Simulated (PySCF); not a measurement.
The complex [Ru(NCH)(NH3)5]3+ (charge +3) contains Ru(III), shell d5. The structure is a PBE0-D3(BJ)/def2-SVP, IEF-PCM water geometry optimised for multiplicity 2; coordination octahedral, point group C1, metal–donor distances 2.02–2.10 Å.

The d shell alone is too small an active space for [Ru(NCH)(NH3)5]3+ (an active orbital has only 0.60 squared overlap with the free ion's shell): its levels, fitted parameters, g values and moments show what this model gives and aren't sound predictions.

```
24

Ru    0.0000    0.0000    0.0000
N     0.0084   -0.0265    2.0148
C     0.0176   -0.0501    3.1638
H     0.0271   -0.0717    4.2515
N     0.0239    0.0246   -2.0750
H    -0.9055   -0.0337   -2.5015
H     0.4725    0.8595   -2.4632
H     0.5456   -0.7710   -2.4570
N     2.0978    0.0170    0.0022
H     2.5080    0.9533    0.0361
H     2.4796   -0.4856    0.8087
H     2.5028   -0.4414   -0.8194
N    -2.0988   -0.0124    0.0177
H    -2.5135   -0.9469   -0.0112
H    -2.4675    0.4349    0.8620
H    -2.5142    0.5042   -0.7629
N     0.0086    2.0996   -0.0200
H    -0.0041    2.4868    0.9276
H     0.8285    2.5064   -0.4777
H    -0.8066    2.4998   -0.4930
N    -0.0208   -2.1033    0.0325
H    -0.0382   -2.5329   -0.8962
H     0.8000   -2.4956    0.5021
H    -0.8309   -2.4819    0.5298
```

Method (PySCF 2.14, density fitting): CASSCF(5,5) with orbitals averaged over all microstates of the shell, strongly contracted NEVPT2 on the averaged canonical orbitals; basis x2c-TZVPall on the metal, x2c-SVPall elsewhere; spin-free X2C; IEF-PCM water; spin-orbit coupling by state interaction with the mean-field operator over all roots.

**Question.** Which term lies lowest, and with what spin?

**Answer.** 2T2g-like (S = 1/2, orbital degeneracy 1), with 5.0 electrons in the lower (t2g-type) set and 0.0 in the upper (eg-type) set, by NEVPT2.

**Question.** List the excited states of the same spin.

**Answer.** By NEVPT2, the lowest six: 2T2g-like at 561 cm⁻¹; 2T2g-like at 925 cm⁻¹; 2T1g-like at 34980 cm⁻¹ (286 nm); 2T1g-like at 35148 cm⁻¹ (285 nm); 2T1g-like at 35468 cm⁻¹ (282 nm); 2A2g-like at 36662 cm⁻¹ (273 nm). The strongest, at 35148 cm⁻¹, has f = 1.0e-06.

**Question.** Which is the lowest state of another spin?

**Answer.** 4T1g-like at 26360 cm⁻¹ by NEVPT2; CASSCF alone puts it at 19301 cm⁻¹ above the same ground state.

**Question.** What ligand-field parameters describe the result?

**Answer.** At CASSCF level (the NEVPT2 levels don't fit a ligand-field model well): orbital energies 0, 123, 614, 34837, 35098 cm⁻¹; 10Dq = 34722 cm⁻¹ (difference of the means of the two sets); B = 718 cm⁻¹; C = 2994 cm⁻¹; B over its free-ion value at the same level 0.788; the fit misses the states by 627 cm⁻¹ rms, so splittings below that are unsure; ζ = 1026 cm⁻¹ (free ion 1163).

**Question.** What magnetic behaviour follows?

**Answer.** Degenerate or low-lying orbital states mix with the ground state, so no spin-only Hamiltonian applies. The lowest spin-orbit level is 2-fold, effective g = 0.87, 2.27, 2.91; the next lies at 1667.1 cm⁻¹. μeff is 2.22 μB at 300 K and 1.91 μB at 10 K; the spin-only value is 1.73 μB.

NEVPT2 lifts 2T1g-like from 29008 to 34980 cm⁻¹; on the d shell alone it tends to overshoot states that fill the eg-type orbitals. NEVPT2 on the d shell alone tends to put d–d bands too high for such charged or covalently bound ions. Gaps between spin states lean to high spin in this active space.

The job took 79 s on one thread of Arm Neoverse N1 (shared host), with 241 basis functions and a peak of 1.2 GiB, launched as `OMP_NUM_THREADS=1 python lf_run.py task.json out`.
